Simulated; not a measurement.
All-electron atom: Og in [Rn] 5f14 6d10 7s2 7p6 (a chosen configuration; the ground configuration is not known).

All-electron calculation, Dirac Kohn-Sham, AM05, spin-unpolarised, spherical densities, finite nucleus; Fermi nuclear charge, rms radius 6.14 fm (estimated from 0.836 A^(1/3) + 0.57 fm). Program: a radial shooting solver on a logarithmic mesh with Libxc functionals.

Energy parts (eV):
total: -1491657.61
kinetic: 2278581.81
electron-nucleus: -4269139.59
Hartree: 519590.69
exchange-correlation: -20690.53

Orbitals (lengths in bohr, moments of r in powers of bohr):
orbital  occ.  eigenvalue (eV)       <r>
1s1/2       2        -221404.2  0.008832
2s1/2       2        -46242.37   0.03615
2p1/2       2        -45365.49   0.02739
2p3/2       4        -30609.75   0.04196
3s1/2       2        -12557.51   0.09682
3p1/2       2        -12066.68   0.08870
3p3/2       4        -8465.191    0.1147
3d3/2       4        -7633.423   0.09741
3d5/2       6        -7063.921    0.1042
4s1/2       2        -3695.300    0.2080
4p1/2       2        -3440.592    0.2025
4p3/2       4        -2395.745    0.2493
4d3/2       4        -1986.110    0.2401
4d5/2       6        -1828.382    0.2519
4f5/2       6        -1292.946    0.2307
4f7/2       8        -1245.724    0.2362
5s1/2       2        -1021.276    0.4076
5p1/2       2        -901.7639    0.4110
5p3/2       4        -589.6567    0.5000
5d3/2       4        -412.2698    0.5221
5d5/2       6        -370.0619    0.5469
5f5/2       6        -157.0297    0.6062
5f7/2       8        -147.2217    0.6203
6s1/2       2        -218.3545    0.8060
6p1/2       2        -171.2538    0.8448
6p3/2       4         -96.6037     1.055
6d3/2       4         -39.2144     1.262
6d5/2       6         -32.2205     1.343
7s1/2       2         -27.0114     1.807
7p1/2       2         -14.6605     2.087
7p3/2       4          -5.4711     2.965

The highest occupied level is 7p3/2 at -5.471 eV. Summed over all electrons, <r^2> = 98.44 bohr^2, which gives a Langevin (diamagnetic) susceptibility term of -78 x 10^-6 cm^3/mol. The density falls to 0.001 e/bohr^3 at r = 4.85 bohr. The electron density at the nucleus is 6.082e+07 e/bohr^3.

Timing: the calculation behind this took 0.28 s of wall time on one thread (processor not recorded).
